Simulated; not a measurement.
Pm4+, 57 electrons, occupied as [Kr] 4d10 4f3 5s1.75 5p6 6s0.25 (fractional occupations, a model configuration). Method: Dirac Kohn-Sham, PBE, spin-unpolarised, spherical densities, finite nucleus; open shells fill j = l - 1/2 first; Fermi nuclear charge, rms radius 4.962 fm; computed with a radial shooting solver on a logarithmic mesh with Libxc functionals.

X-ray form factor f0, the Fourier transform of the density (f0(0) = 57):

sin(theta)/lambda (1/angstrom),f0 (electrons)
0.05,56.366
0.1,54.595
0.15,52.012
0.2,48.992
0.25,45.851
0.3,42.812
0.4,37.452
0.5,33.115
0.6,29.540
0.8,23.900
1,19.935
1.25,16.763
1.5,14.549
2,10.795

The run behind this took 0.13 s (wall time) on one thread (processor not recorded).
